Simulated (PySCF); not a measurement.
Isomers of H4B2Si. Gas-phase values, no solvent. One relaxed conformer stands for each flexible species; it need not be the lowest. Strings in code marks are SMILES.

Level of theory: PySCF with B3LYP-D3(BJ)/def2-TZVP. B3LYP has the VWN-RPA correlation part, as in Gaussian. Delta-SCF ions had no search for a lower state. Excitations are Tamm–Dancoff values on a coarser integration grid. The basis has no diffuse functions, so Rydberg states are missing or too high.

```tsv
species	HOMO–LUMO gap (eV)	brightest of the four lowest singlets (TDA) (eV)	vertical ionisation energy (Delta-SCF) (eV)	T1 excitation (TDA) (eV)
`B1[SiH2]B1`	4.64	4.69	9.03	2.67
`B=B[SiH3]`	1.38	–	7.99	2.80
`[H]/B=[SiH]\B`	3.10	5.11	8.28	1.28
`BB=[SiH2]`	3.42	4.17	8.30	1.60
```
